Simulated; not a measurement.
Problem. All-electron atom: the curium ion Cm6+ in [Xe] 4f14 5d9 5f5 6s2 6p6 (not the ground configuration). Method: scalar-relativistic Kohn-Sham, PBE, spin-polarised, spherical densities, finite nucleus; open shells are filled with parallel spins first (spin-orbit coupling, left out, can overturn this in heavy ions); Fermi nuclear charge, rms radius 5.8153 fm; computed with a radial shooting solver on a logarithmic mesh with Libxc functionals. Some entries of the table are withheld. Estimate them.

orbital  occ.  eigenvalue (Ry)  r(max) (bohr)  <1/r> (bohr^-1)
1s up       1        -9465.717       0.007511            132.6
1s down     1        -9465.717       0.007511            132.6
2s up       1        -1804.818        0.04519            31.29
2s down     1        -1804.799        0.04519            31.29
2p up       3        -1478.203        0.03909            25.51
2p down     3        -1478.186        0.03909            25.51
3s up       1        -466.8805         0.1282            11.49
3s down     1        -466.8170         0.1282            11.49
3p up       3        -377.0915         0.1321            9.880
3p down     3        -377.0244         0.1321            9.880
3d up       5        -304.0205         0.1082            9.118
3d down     5        -303.9608         0.1082            9.119
4s up       1        -126.7299         0.2849            5.031
4s down     1        -126.6786         0.2849            5.030
4p up       3        -97.42418         0.3064            4.378
4p down     3        -97.38037         0.3065            4.377
4d up       5        -69.63136         0.3091            3.954
4d down     5        -69.58141         0.3091            3.954
4f up       7        -40.83660         0.2661            3.615
4f down     7        -40.76514         0.2662            3.616
5s up       1        -33.65627         0.5851            2.306
5s down     1        -33.40865         0.5839            2.315
5p up       3        -24.35737         0.6513            1.984
5p down     3        -24.05095         0.6496            1.992
5d up       5        -14.96447         0.7274            1.676
5d down     4        -14.62069         0.7251            1.680
6s up       1              (1)          1.198            1.048
6s down     1              (2)          1.205            1.034
6p up       3              (3)          1.398           0.8684
6p down     3              (4)          1.411           0.8535
5f up       5         -6.17662         0.8786            1.232
5f down     0         -5.85704         0.8793            1.218

Solution. 
(1) 6s up eigenvalue (Ry): -9.51756
(2) 6s down eigenvalue (Ry): -9.27094
(3) 6p up eigenvalue (Ry): -6.95078
(4) 6p down eigenvalue (Ry): -6.77826

Timing: the calculation behind this took 0.34 s on one thread (processor not recorded).
